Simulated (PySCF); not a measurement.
A geometry optimisation, step by step.

Species: C4HBCl2.
Atom-mapped SMILES: `[CH:1]#[C:2][C:3]#[C:4][B:5]([Cl:6])[Cl:7]` (hydrogens: H8 on C1)

Method: PBE0-D3(BJ)/def2-SVP geometry optimisation, gas phase in PySCF 2.14.0; density fitting, grid level 1; the optimiser is geomeTRIC in internal coordinates, started from a GFN2-xTB structure with every atom displaced at random (about 0.01 Å). The frame can shift and turn from step to step; on so coarse a grid that alone can change the energy by a few meV, and forces under 0.02 eV/Å are noise.

Step 0: E = -29859.0608 eV, largest atomic force 7.722 eV/Å
```
atom  x, y, z in Å  |  force x, y, z in eV/Å
C1      2.990   -0.043   -0.101   -2.811   0.111   0.396
C2      1.773   -0.017    0.084    1.689  -0.093  -0.272
C3      0.422   -0.007    0.295    6.953  -0.056  -1.110
C4     -0.726    0.004    0.495   -7.628   0.048   1.202
B5     -2.241    0.009    0.730    1.019   0.395  -0.085
Cl6    -3.100    1.517    0.787   -0.139   0.283  -0.017
Cl7    -3.086   -1.466    0.971   -0.361  -0.658   0.077
H8      4.021   -0.016   -0.278    1.277  -0.030  -0.189
```

Step 1: E = -29859.2921 eV, largest atomic force 1.091 eV/Å
```
atom  x, y, z in Å  |  force x, y, z in eV/Å
C1      2.979    0.083   -0.165    0.519  -0.209  -0.003
C2      1.802   -0.081    0.090   -0.217   0.292  -0.076
C3      0.461   -0.113    0.330   -1.061  -0.060   0.246
C4     -0.756   -0.094    0.544    1.026  -0.009  -0.208
B5     -2.242   -0.019    0.767   -0.262  -0.220   0.047
Cl6    -3.050    1.532    0.786    0.015  -0.041   0.009
Cl7    -3.177   -1.490    0.997    0.133   0.229  -0.021
H8      4.036    0.162   -0.366   -0.152   0.018   0.006
```

Step 2: E = -29859.3091 eV, largest atomic force 0.276 eV/Å
```
atom  x, y, z in Å  |  force x, y, z in eV/Å
C1      2.988    0.063   -0.160   -0.093  -0.214   0.096
C2      1.798   -0.049    0.079    0.094   0.236  -0.107
C3      0.453   -0.073    0.314   -0.201  -0.048   0.082
C4     -0.757   -0.065    0.525    0.212   0.018  -0.111
B5     -2.247   -0.018    0.756   -0.052  -0.106   0.129
Cl6    -3.082    1.516    0.810    0.003   0.008  -0.028
Cl7    -3.146   -1.498    1.011    0.037   0.070  -0.040
H8      4.046    0.104   -0.351   -0.001   0.035  -0.019
```

Step 3: E = -29859.3065 eV, largest atomic force 0.662 eV/Å
```
atom  x, y, z in Å  |  force x, y, z in eV/Å
C1      2.990    0.025   -0.163   -0.321  -0.095   0.088
C2      1.792    0.000    0.064    0.131   0.063  -0.065
C3      0.447   -0.007    0.312    0.656  -0.017  -0.088
C4     -0.752   -0.015    0.540   -0.598   0.002   0.240
B5     -2.240   -0.013    0.809    0.091   0.059  -0.400
Cl6    -3.122    1.494    0.794   -0.017   0.064   0.116
Cl7    -3.106   -1.514    0.981   -0.043  -0.113   0.139
H8      4.045    0.010   -0.354    0.101   0.037  -0.030
```

Step 4: E = -29859.3182 eV, largest atomic force 0.352 eV/Å
```
atom  x, y, z in Å  |  force x, y, z in eV/Å
C1      2.991    0.014   -0.154    0.052  -0.063   0.008
C2      1.793    0.003    0.058   -0.093   0.034  -0.001
C3      0.446   -0.001    0.292    0.338  -0.017  -0.039
C4     -0.758   -0.009    0.507   -0.352   0.007   0.021
B5     -2.247   -0.011    0.764    0.089   0.067   0.040
Cl6    -3.126    1.498    0.832   -0.008   0.015  -0.011
Cl7    -3.094   -1.513    1.018   -0.046  -0.072  -0.005
H8      4.050   -0.002   -0.334    0.020   0.029  -0.013
```

Step 5: E = -29859.3193 eV, largest atomic force 0.070 eV/Å
```
atom  x, y, z in Å  |  force x, y, z in eV/Å
C1      2.992    0.011   -0.156   -0.033  -0.057   0.022
C2      1.794   -0.007    0.059    0.011   0.043  -0.021
C3      0.448   -0.010    0.295    0.054  -0.020   0.009
C4     -0.759   -0.013    0.511   -0.043   0.012  -0.015
B5     -2.247   -0.006    0.769    0.015   0.012   0.017
Cl6    -3.121    1.506    0.829    0.005   0.001  -0.001
Cl7    -3.104   -1.508    1.017   -0.009  -0.010  -0.002
H8      4.051    0.006   -0.340    0.001   0.018  -0.007
```

Step 6: E = -29859.3196 eV, largest atomic force 0.037 eV/Å
```
atom  x, y, z in Å  |  force x, y, z in eV/Å
C1      2.992   -0.003   -0.157   -0.016  -0.026   0.008
C2      1.793   -0.008    0.055    0.015   0.018  -0.011
C3      0.448   -0.008    0.293   -0.029  -0.013   0.016
C4     -0.760   -0.008    0.509    0.033   0.005  -0.016
B5     -2.246    0.000    0.772   -0.005   0.003   0.002
Cl6    -3.119    1.514    0.832    0.003  -0.001   0.004
Cl7    -3.105   -1.501    1.020    0.001   0.008   0.000
H8      4.051   -0.006   -0.342   -0.002   0.006  -0.003
```

Step 7: E = -29859.3197 eV, largest atomic force 0.061 eV/Å
```
atom  x, y, z in Å  |  force x, y, z in eV/Å
C1      2.991   -0.023   -0.159    0.005   0.010  -0.008
C2      1.792   -0.014    0.051    0.006  -0.012   0.004
C3      0.447   -0.007    0.290   -0.060  -0.003   0.012
C4     -0.760   -0.001    0.506    0.056   0.006  -0.009
B5     -2.245    0.012    0.775   -0.016  -0.005  -0.004
Cl6    -3.115    1.527    0.838    0.007   0.001   0.005
Cl7    -3.107   -1.487    1.026    0.005   0.011   0.000
H8      4.050   -0.026   -0.345   -0.002  -0.008   0.001
```

Step 8: E = -29859.3196 eV, largest atomic force 0.050 eV/Å
```
atom  x, y, z in Å  |  force x, y, z in eV/Å
C1      2.990   -0.041   -0.162    0.012   0.029  -0.015
C2      1.791   -0.024    0.048    0.001  -0.026   0.011
C3      0.447   -0.011    0.288   -0.050   0.005   0.003
C4     -0.760    0.003    0.505    0.046  -0.004  -0.002
B5     -2.245    0.024    0.778   -0.014  -0.006  -0.002
Cl6    -3.104    1.544    0.844    0.000   0.002   0.005
Cl7    -3.114   -1.471    1.033    0.007   0.017  -0.002
H8      4.049   -0.044   -0.350   -0.003  -0.017   0.003
```

Step 9: E = -29859.3197 eV, largest atomic force 0.027 eV/Å
```
atom  x, y, z in Å  |  force x, y, z in eV/Å
C1      2.990   -0.043   -0.163    0.007   0.023  -0.011
C2      1.791   -0.027    0.048   -0.001  -0.022   0.009
C3      0.447   -0.013    0.288   -0.013   0.005  -0.004
C4     -0.760    0.003    0.505    0.011  -0.001   0.003
B5     -2.245    0.026    0.779   -0.006  -0.003  -0.001
Cl6    -3.102    1.548    0.845    0.001   0.004   0.003
Cl7    -3.116   -1.467    1.034    0.003   0.009  -0.002
H8      4.048   -0.047   -0.352   -0.001  -0.015   0.002
```

Q: Summarise the path.

A: The energy falls by 5.97 kcal/mol from step 0 to step 9; nine tenths of that is first reached at step 2. It rises by more than 0.2 meV at step 3. The largest force goes from 7.722 to 0.027 eV/Å. Among the bonds C3≡C4 changes most, from 1.165 to 1.226 Å; the atoms move by 0.030 Å rms after alignment.

The cost below is that of the whole optimisation. Time: 48 s of wall time; peak memory 0.44 GiB. Hardware: an Arm Neoverse V1 with one thread, no GPU, on a shared host.
